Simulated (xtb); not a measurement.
O, triplet; GFN2-xTB in xtb 6.7.1.

Starting point, a job that works:

Input for xtb:
```
$ xtb mol.xyz --gfn 2 --chrg 0 --uhf 2 --json

# file mol.xyz
1

O      0.00000000     0.00000000     0.00000000
```

It converges to -3.76761 Eh.

Edit:
```diff
 # file mol.xyz
-1
+2
```

Task: What does the program do after this edit?

Result: The first line of the XYZ file counts one atom too many. The program stops before any SCF cycle: `-1- Error: Atom number missmatch in xyz file`.

Edit:
```diff
 # file mol.xyz
-1
+2
+O     0.00000000    0.00000000    0.00000000
```

Task: What does the program do after this edit?

Result: The line of atom 1 was pasted twice. The program stops before any SCF cycle: `-1- Found *very* short distance of  0.000E+00 for O1-O2`.
